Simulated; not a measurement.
Values are calculated unless marked as measured or tabulated.
Sn+, configuration [Kr] 4d8 5s1 5p4 (not the ground configuration). Level of theory: scalar-relativistic Kohn-Sham, SCAN, spin-polarised, spherical densities, finite nucleus; open shells are filled with parallel spins first (spin-orbit coupling, left out, can overturn this in heavy ions); meta-GGA in the generalised Kohn-Sham scheme; Fermi nuclear charge, rms radius 4.6519 fm (a radial shooting solver on a logarithmic mesh with Libxc functionals).

Normalised radial functions P(r) = r R(r), r in bohr:

r,4d up,5s up
0.002379,0.0000,0.0428
0.002747,0.0000,0.0480
0.003173,0.0001,0.0536
0.003664,0.0001,0.0597
0.004231,0.0001,0.0661
0.004887,0.0002,0.0729
0.005644,0.0003,0.0798
0.006518,0.0004,0.0867
0.007527,0.0006,0.0934
0.008693,0.0009,0.0995
0.01004,0.0014,0.1046
0.01159,0.0021,0.1082
0.01339,0.0031,0.1097
0.01546,0.0046,0.1083
0.01786,0.0067,0.1031
0.02063,0.0098,0.0934
0.02382,0.0143,0.0784
0.02751,0.0206,0.0574
0.03177,0.0294,0.0302
0.03669,0.0417,-0.0028
0.04237,0.0584,-0.0405
0.04894,0.0809,-0.0806
0.05652,0.1104,-0.1197
0.06527,0.1483,-0.1529
0.07538,0.1953,-0.1744
0.08705,0.2515,-0.1781
0.1005,0.3161,-0.1586
0.1161,0.3859,-0.1131
0.1341,0.4560,-0.0423
0.1549,0.5178,0.0465
0.1788,0.5601,0.1397
0.2065,0.5704,0.2190
0.2385,0.5357,0.2637
0.2755,0.4462,0.2554
0.3182,0.2964,0.1850
0.3674,0.0903,0.0584
0.4243,-0.1605,-0.1040
0.4901,-0.4288,-0.2635
0.566,-0.6854,-0.3784
0.6536,-0.8961,-0.4099
0.7549,-1.0317,-0.3390
0.8718,-1.0756,-0.1694
1.007,-1.0294,0.0680
1.163,-0.9120,0.3315
1.343,-0.7521,0.5690
1.551,-0.5768,0.7307
1.791,-0.4106,0.8005
2.068,-0.2688,0.7821
2.389,-0.1645,0.6854
2.759,-0.0905,0.5404
3.186,-0.0446,0.3834
3.68,-0.0199,0.2445
4.249,-0.0073,0.1357
4.908,-0.0024,0.0663
5.668,-0.0006,0.0273
6.546,-0.0001,0.0094
7.559,0.0000,0.0027
8.73,0.0000,0.0006

4d up: eigenvalue -49.195 eV, 1 radial node at r = 0.388 bohr, <r> = 1.04 bohr, 90 % of the charge inside 1.59 bohr. 5s up: eigenvalue -25.072 eV, 4 radial nodes at r = 0.0363, 0.144, 0.388, 0.969 bohr, <r> = 2.10 bohr, 90 % of the charge inside 3.05 bohr.

Empty levels of this run are not shown, since the potential may be unsettled where no density lies.

Run time: the calculation behind this took 0.26 s on one thread (processor not recorded).
